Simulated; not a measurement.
`[SiH3]B[SiH2]Cl` + `BN(B)CC` → `BN(CC)[SiH2]Cl` + `BB[SiH3]`  (redistribution)

Computed with an electronic-structure code on PBE0-D4/def2-TZVP structures; ΔE is electronic, products minus reactants. CCSD(T)/CBS is the MP2 limit (def2-TZVPP, def2-QZVPP) plus CCSD(T) − MP2 in def2-TZVPP, frozen cores. Functionals use def2-TZVPP. Each species was taken in one conformer, which may not be the lowest.

Question: Is it downhill or uphill in electronic energy at CCSD(T)/CBS, and by how much? (Best estimate.)

Answer: the program gave: Uphill: ΔE = +6.8 kcal/mol.

Question: What do these levels give: ωB97X-V, ωB97M-V, r2SCAN, CCSD/def2-TZVPP, SCS-MP2/def2-QZVPP, HF/CBS(def2)? (An estimate is asked.)

Answer: the program gave: ωB97X-V 6.3, ωB97M-V 5.7, r2SCAN 5.0, CCSD/def2-TZVPP 7.3, SCS-MP2/def2-QZVPP 7.0, HF/CBS(def2) 8.2 kcal/mol.

Largest T1 diagnostic among the species: 0.015.

The D4 term adds −1.2 kcal/mol with B3LYP and −0.7 kcal/mol with PBE0; it sums over pairs of atoms, weighted by their polarisabilities, and B3LYP, whose exchange is more repulsive, gets the larger term. In def2-TZVPP, CCSD(T) changes the Hartree–Fock value by −1.3 kcal/mol (the triples alone add −0.1 kcal/mol) and MP2 changes it by −1.8 kcal/mol.

B3LYP here is the variant with VWN-RPA as its local correlation; programs differ in this.

Wall-clock times of runs on species here (9 to 15 atoms): PBE0-D4/def2-TZVPP single point (4 runs), 1.6 to 6.5 s each on 2 to 4 threads, plus one NVIDIA H100 GPU for one of the runs; PBE0-D4/def2-TZVP vibrational analysis (3 runs), 47 s to 5.2 min each on 2 to 4 threads. They ran on various AMD EPYC and Intel Xeon processors. The hosts and some GPUs were shared with other jobs. The program was a development build.
